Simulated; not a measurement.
Program: an electronic-structure code.

Input:

```yaml
crystal:
  lattice:
    - [10.04, 0.0, 0.0]
    - [-5.02, 8.694895, 0.0]
    - [0.0, 0.0, 13.0]
  atoms:
    - { symbol: B, position: [-0.00830912, -0.02068755, 0.07609788] }
    - { symbol: "N", position: [0.16209566, 0.06971085, 0.05971368] }
    - { symbol: B, position: [-0.0097107, 0.23060682, 0.08663453] }
    - { symbol: "N", position: [0.16793826, 0.31978788, 0.0945684] }
    - { symbol: B, position: [-0.02121426, 0.47935928, 0.06335115] }
    - { symbol: "N", position: [0.14481091, 0.57100194, 0.08754928] }
    - { symbol: B, position: [-0.00086455, 0.7327233, 0.08629452] }
    - { symbol: "N", position: [0.15552701, 0.82476176, 0.10056506] }
    - { symbol: B, position: [0.24580843, -0.01130554, 0.08227737] }
    - { symbol: "N", position: [0.4023868, 0.06241758, 0.06204189] }
    - { symbol: B, position: [0.24441062, 0.22099525, 0.06890771] }
    - { symbol: "N", position: [0.40786997, 0.32064964, 0.05028066] }
    - { symbol: B, position: [0.23598901, 0.49612048, 0.09205185] }
    - { symbol: "N", position: [0.39455001, 0.58447072, 0.07793683] }
    - { symbol: B, position: [0.23257341, 0.73228207, 0.10221464] }
    - { symbol: "N", position: [0.40431409, 0.82321847, 0.06309842] }
    - { symbol: B, position: [0.48800986, -0.02186445, 0.06271107] }
    - { symbol: "N", position: [0.65717534, 0.0645252, 0.0529456] }
    - { symbol: B, position: [0.49207983, 0.2272122, 0.03417568] }
    - { symbol: "N", position: [0.65592602, 0.31400788, 0.04112833] }
    - { symbol: B, position: [0.47634151, 0.48058254, 0.0669968] }
    - { symbol: "N", position: [0.63185549, 0.54924602, 0.07417085] }
    - { symbol: B, position: [0.49072819, 0.7400069, 0.05911831] }
    - { symbol: "N", position: [0.64727024, 0.81284487, 0.06755682] }
    - { symbol: B, position: [0.7404753, -0.02266142, 0.05721701] }
    - { symbol: "N", position: [0.91232517, 0.06472255, 0.06316084] }
    - { symbol: B, position: [0.74003128, 0.22476595, 0.04788761] }
    - { symbol: "N", position: [0.903353, 0.31806087, 0.06268106] }
    - { symbol: B, position: [0.72165405, 0.47615693, 0.05534808] }
    - { symbol: "N", position: [0.89780768, 0.56747554, 0.05648287] }
    - { symbol: B, position: [0.72722123, 0.72250868, 0.09215491] }
    - { symbol: "N", position: [0.89651782, 0.80819185, 0.09995852] }
    - { symbol: Se, position: [0.13992088, 0.29639325, 0.2513695] }
basis:
  ecutwfc: 420.0
kpoints:
  mp_grid: { grid: [1, 1, 1] }
hamiltonian:
  xc: pbe
  dispersion: d3bj
scf:
  occupations: { method: fermi_dirac, width: 0.02 }
  lower_state_search: "off"
  max_iter: 60
md:
  timestep: 1
  n_steps: 25
  ensemble: langevin
  temperature: 1800.0
  initial_velocities: maxwell_boltzmann
  seed: 258584
  friction: 0.05
```

Command:

```bash
$ dft run input.yaml --threads 2 --pin off --max-ram 5120MiB --backend cpu --events-out ev --progress --plain --runs-dir out
```

Task: Does this input run?

Result: The input was rejected before any iteration.

```
Error: YAML parse error: error: line 54 column 13: unknown variant `langevin`, expected one of nve, nve_milne, nvt_langevin, nvt_nose_hoover, npt_langevin
  --> <input>:54:13
   |
52 |   timestep: 1
53 |   n_steps: 25
54 |   ensemble: langevin
   |             ^ unknown variant `langevin`, expected one of nve, nve_milne, nvt_langevin, nvt_nose_hoover, npt_langevin
55 |   temperature: 1800.0
56 |   initial_velocities: maxwell_boltzmann
```

The PBE-D3(BJ) dynamics run behind this (33 atoms in its input) lasted 0.08 s of wall time on 2 threads of AMD EPYC 7B13 (Zen 3). The host was shared with other jobs. The program was a development build.
